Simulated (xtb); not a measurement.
C3H9In, SMILES CC[CH2][InH2]. All values are semi-empirical tight-binding results from xtb (GFN2-xTB unless named), good for trends rather than for accurate numbers. The structure is a stationary point at GFN2-xTB. The structure was generated by enumeration; whether it is a known compound was not checked. Other conformers were not sampled.

For metal compounds this method's bond lengths and energies can be far off.

- orbital gap: 4.01 eV
- zero-point energy: 62.7 kcal/mol
- G − E(el) at 298.15 K (modified RRHO): 42.3 kcal/mol
